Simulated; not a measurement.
Fm2.9+, configuration [Kr] 4d10 4f14 5s2 5p(up 3, down 2.1) 5d10 5f12 6s2 6p6 (fractional occupations, a model configuration). Calculated with a radial shooting solver on a logarithmic mesh with Libxc functionals: scalar-relativistic Kohn-Sham, PBE, spin-polarised, spherical densities, point nucleus; open shells are filled with parallel spins first (spin-orbit coupling, left out, can overturn this in heavy ions).

Unscreened Slater integrals over Kohn-Sham orbitals (eV). They are taken over the spin-up orbitals.

F0(5f,5f): 23.814
F2(5f,5f): 11.832
F4(5f,5f): 7.7399
F6(5f,5f): 5.6900
F0(5f,6p): 18.191
F2(5f,6p): 7.7956
G2(5f,6p): 4.8073
G4(5f,6p): 3.5901
F0(5f,6s): 21.275
G3(5f,6s): 6.4053
F0(6p,6p): 15.876
F2(6p,6p): 8.6937
F0(6p,6s): 17.451
G1(6p,6s): 10.614
F0(6s,6s): 19.876

Derived for the open shells (J is the average intra-shell exchange parameter used in DFT+U). 5f: F4/F2 = 0.654, F6/F2 = 0.481, J = (286 F2 + 195 F4 + 250 F6)/6435 = 0.9815 eV.

Run time: the calculation behind this needed 0.5 s of wall time on one thread (processor not recorded).
